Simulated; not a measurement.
Effect of the nuclear size on the hassium ion Hs+, [Rn] 5f14 6d5 7s2. Calculated with a radial shooting solver on a logarithmic mesh with Libxc functionals: Dirac Kohn-Sham, exchange-only LDA, spin-unpolarised, spherical densities, finite nucleus; open shells fill j = l - 1/2 first; Fermi nuclear charge, rms radius 5.97 fm. The rms radius is varied about that value; shifts are against it.

| rms radius (fm) | total energy shift (eV) | density at nucleus (e/bohr^3) | 1s1/2 shift (meV) | 2s1/2 shift (meV) | 6s1/2 shift (meV) | 6p1/2 shift (meV) | 7s1/2 shift (meV) | 6d5/2 shift (meV) | 7p1/2 (empty) shift (meV) |
|---|---|---|---|---|---|---|---|---|---|
| 4.9582 | -561 | 2.861e+07 | -204000 | -41400 | -180 | -14.5 | -18.7 | 8.69 | 1.62 |
| 5.5668 | -224 | 2.595e+07 | -81600 | -16500 | -71.8 | -5.83 | -7.46 | 3.48 | 0.645 |
| 5.9666 | 0 | 2.448e+07 | 0.000 | 0.000 | 0.000 | 0.000 | 0.000 | 0.000 | 0.000 |
| 6.2888 | 183 | 2.342e+07 | 66400 | 13500 | 58.4 | 4.77 | 6.07 | -2.83 | -0.523 |
| 6.5752 | 346 | 2.256e+07 | 126000 | 25500 | 111 | 9.07 | 11.5 | -5.37 | -0.989 |

Slopes of the eigenvalues against <r^2> in GHz/fm^2, as finite differences over the two radii next to the reference (eigenvalue slopes, not the field-shift constants of lines): 1s1/2 4180000, 2s1/2 847000, 6s1/2 3680, 6p1/2 299, 7s1/2 382, 6d5/2 -178, 7p1/2 (empty) -33.0.

Cost: 5 timed runs behind this needed 0.23 s of wall time each, on one thread of Arm Neoverse V1. The hosts were shared, so the times are rough.
